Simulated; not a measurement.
Basis sets compared for mer-[Co(NCS)3(NH3)3]- (C3H9CoN6S3⁻). Charge -1, multiplicity 4. Geometry PBE-D4/def2-SVP. The program on 2 threads of AMD EPYC 7R13 on a shared host and a share (18 GiB) of an NVIDIA H100 80GB HBM3; times are rough, and most runs start from earlier orbitals.

```tsv
atom	x (Å)	y (Å)	z (Å)
C1	-0.455	2.962	0.532
C2	0.803	-2.386	0.975
C3	-1.578	-1.036	-2.924
Co4	-0.081	0.078	-0.328
N5	-0.663	2.046	-0.214
N6	1.103	-1.936	-0.094
N7	-1.058	-0.598	-1.937
N8	1.019	0.491	1.561
N9	-1.724	-0.564	0.924
N10	1.590	0.441	-1.633
S11	-0.115	4.149	1.604
S12	0.347	-2.869	2.481
S13	-2.287	-1.623	-4.268
H14	0.784	1.411	1.967
H15	2.039	0.467	1.438
H16	0.810	-0.246	2.258
H17	-2.193	0.218	1.396
H18	-1.465	-1.280	1.628
H19	-2.402	-0.988	0.277
H20	2.083	-0.461	-1.564
H21	2.255	1.214	-1.505
H22	1.187	0.511	-2.576
```

Single mean-field runs in def2-TZVP are fitted with def2-universal-jkfit.

```tsv
level	functions	energy (Eh)	HOMO (eV)	LUMO (eV)	wall time
PBE-D4/def2-SVP	256	-3023.7056	-0.49	0.12	8.5 s
PBE0-D4/def2-SVP	256	-3023.8194	-2.48	2.29	9 s
```

Question: Estimate the rows for PBE-D4/def2-TZVP (with forces), PBE0-D4/def2-TZVP.

Answer: 
```json
{"level": "PBE-D4/def2-TZVP (with forces)", "functions": "489", "energy (Eh)": "-3024.8357", "HOMO (eV)": "-1.02", "LUMO (eV)": "-0.46", "wall time": "13 s"}
{"level": "PBE0-D4/def2-TZVP", "functions": "489", "energy (Eh)": "-3024.9309", "HOMO (eV)": "-2.85", "LUMO (eV)": "1.71", "wall time": "8 s"}
```
